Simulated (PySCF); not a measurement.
This PySCF input asks for the NMR shieldings of SMILES C1=C[Se][C@H](F)C1, C4H5FSe; the geometry comes from GFN2-xTB.

```python
import basis_set_exchange as bse
import numpy as np
from pyscf import gto, dft
from pyscf.prop import nmr

atoms = """
F    -1.287426   -1.004563   -1.521520
C    -1.070984   -0.700455   -0.204057
C    -0.554823    0.730035   -0.066413
C     0.931573    0.712990    0.120642
C     1.504932   -0.446988    0.404623
Se    0.326807   -1.929424    0.489261
H    -2.018584   -0.885879    0.311801
H    -0.828501    1.287590   -0.965396
H    -1.028556    1.217153    0.790242
H     1.478127    1.638013    0.034057
H     2.552860   -0.615802    0.580795
"""
names = dict.fromkeys(["F", "C", "Se", "H"], "pcSseg-1")
basis = {el: gto.basis.parse(bse.get_basis(n, elements=[el], fmt="nwchem")) for el, n in names.items()}
mol = gto.M(atom=atoms, basis=basis, charge=0, verbose=0)
mf = dft.RKS(mol, xc="PBE0")
mf.grids.level = 2
mf.grids.alignment = dft.numint.BLKSIZE   # the property module wants whole blocks of grid points
mf.conv_tol = 1e-9
mf.kernel()

calc = nmr.RKS(mf)   # GIAO
C = mf.mo_coeff
Co = C[:, mf.mo_occ > 0]
resp = mf.gen_response(singlet=True, hermi=2)
def vind(x):   # induced exchange potential for any number of trial vectors
    d = np.einsum("pi,xij,qj->xpq", C, 2 * x.reshape(-1, C.shape[1], Co.shape[1]), Co, optimize=True)
    return np.einsum("xpq,pi,qj->xij", resp(d - d.transpose(0, 2, 1)), C, Co, optimize=True).ravel()
mo1, _ = nmr.rhf.solve_mo1(calc, with_cphf=vind)
sigma = calc.kernel(mo1)
for i, s in enumerate(sigma):   # ppm
    print("%2d %-2s %9.2f" % (i, mol.atom_pure_symbol(i), np.trace(s) / 3))
```

Problem. What does it print?

Solution. 
```
 0 F     324.81
 1 C      74.24
 2 C     136.60
 3 C      59.65
 4 C      50.67
 5 Se   1211.45
 6 H      24.84
 7 H      28.29
 8 H      28.50
 9 H      25.97
10 H      25.15
```

These numbers come from an equivalent density-fitted implementation of the same equations, which agrees with the script to about 0.01 ppm for H and up to a few tenths of a ppm for heavy atoms, so last digits may differ.

Relativistic effects, spin–orbit coupling among them, are left out; they matter for Se and for the light atoms bonded to it.

Size and cost of the density-fitted run: 151 basis functions, 25 s wall time on 1 thread of an Arm Neoverse V1, shared host; peak memory 0.8 GiB.
